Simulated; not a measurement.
Several starts with the same atoms were relaxed. [NbH4]+. Multiplicity 1 throughout.

Method: Hartree-Fock/def2-TZVP with def2 ECPs, restricted.

```csv
,start,first stationary point,final structure,point group,ΔE (kcal/mol)
A,seesaw,minimum,"same bonds, tetrahedral",Td,0.0
B,square pyramidal with the centre at the apex,minimum,"same bonds, four-coordinate with largest angles of 109° and 109°; against C: sorted bond angles differing by up to 39°",C4v,11.5
C,tetrahedral,minimum,"same bonds, tetrahedral",Td,0.0
D,square planar,saddle of order 3 (C2v; four-coordinate with largest angles of 161° and 132°; against the end: H–Nb 1.68/1.80 against 1.69 Å; sorted bond angles differing by up to 61°),"same bonds, four-coordinate with largest angles of 109° and 109°; against C: sorted bond angles differing by up to 39°",C4v,11.5
E,trigonal monopyramidal,minimum,"same bonds, tetrahedral",Td,0.0
```

A symmetric start tends to keep its symmetry and may stop on a saddle point; such points were followed down their imaginary modes. ΔE is the electronic energy of the final structure above the lowest one found. Bonds are judged by distance (1.2 times the sum of covalent radii, 1.32 for bridging hydrogen, 1.5 where pieces are held stiffly; atoms across a flat four-ring of two O, N, S or halogen bridges, and doubly bridged s-block atoms, are not joined). An optimiser finds the nearest stationary point, so a lower structure may exist.
